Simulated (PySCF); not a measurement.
A PySCF script (with the pyscf-properties extension) for the NMR shieldings of SMILES [C@H](C=C)([AlH2])BBC(C)C, C₆H₁₅AlB₂, on a GFN2-xTB geometry:

```python
import basis_set_exchange as bse
import numpy as np
from pyscf import gto, dft
from pyscf.prop import nmr

atoms = """
C     3.251497    1.026142   -2.092672
C     2.577402    1.138462   -0.952967
C     1.768665    0.074429   -0.330701
Al    2.518664    0.265914    1.590678
B     0.494224    0.430794    0.449236
B    -0.665616   -0.634703    0.921716
C    -2.003044   -0.931525    0.114290
C    -3.238945   -1.123081    1.004617
C    -2.327399    0.066696   -1.002569
H     3.264285    0.104921   -2.653262
H     3.794857    1.851513   -2.519767
H     2.556810    2.101272   -0.440827
H     1.855342   -0.881868   -0.848856
H     2.540424   -0.844952    2.668835
H     3.401303    1.495192    1.925054
H     0.427796    1.582958    0.782415
H    -0.545504   -1.261436    1.916328
H    -1.807631   -1.902874   -0.366986
H    -3.064195   -1.891950    1.753085
H    -4.104386   -1.411599    0.409113
H    -3.478386   -0.194187    1.518829
H    -3.195501   -0.257461   -1.575846
H    -2.547570    1.044845   -0.580659
H    -1.484829    0.172261   -1.681527
"""
names = dict.fromkeys(["C", "Al", "B", "H"], "pcSseg-1")
basis = {el: gto.basis.parse(bse.get_basis(n, elements=[el], fmt="nwchem")) for el, n in names.items()}
mol = gto.M(atom=atoms, basis=basis, charge=0, verbose=0)
mf = dft.RKS(mol, xc="PBE0")
mf.grids.level = 2
mf.grids.alignment = dft.numint.BLKSIZE   # the property module wants whole blocks of grid points
mf.conv_tol = 1e-9
mf.kernel()

calc = nmr.RKS(mf)   # GIAO
C = mf.mo_coeff
Co = C[:, mf.mo_occ > 0]
resp = mf.gen_response(singlet=True, hermi=2)
def vind(x):   # induced exchange potential for any number of trial vectors
    d = np.einsum("pi,xij,qj->xpq", C, 2 * x.reshape(-1, C.shape[1], Co.shape[1]), Co, optimize=True)
    return np.einsum("xpq,pi,qj->xij", resp(d - d.transpose(0, 2, 1)), C, Co, optimize=True).ravel()
mo1, _ = nmr.rhf.solve_mo1(calc, with_cphf=vind)
sigma = calc.kernel(mo1)
for i, s in enumerate(sigma):   # ppm
    print("%2d %-2s %9.2f" % (i, mol.atom_pure_symbol(i), np.trace(s) / 3))
```

Question: What does it print?

Answer: 
```
 0 C      75.07
 1 C      35.65
 2 C      70.72
 3 Al    254.95
 4 B      25.39
 5 B      -7.72
 6 C     146.31
 7 C     164.04
 8 C     162.69
 9 H      26.61
10 H      26.61
11 H      24.17
12 H      25.65
13 H      25.95
14 H      26.13
15 H      22.83
16 H      22.28
17 H      30.05
18 H      30.02
19 H      30.49
20 H      30.60
21 H      30.62
22 H      30.61
23 H      30.13
```

These numbers come from an equivalent density-fitted implementation of the same equations, which agrees with the script to about 0.01 ppm for H and up to a few tenths of a ppm for heavy atoms, so last digits may differ.

Size and cost of the density-fitted run: 235 basis functions, 2.3 min wall time on 1 thread of an Arm Neoverse N1, shared host; peak memory 1.1 GiB.
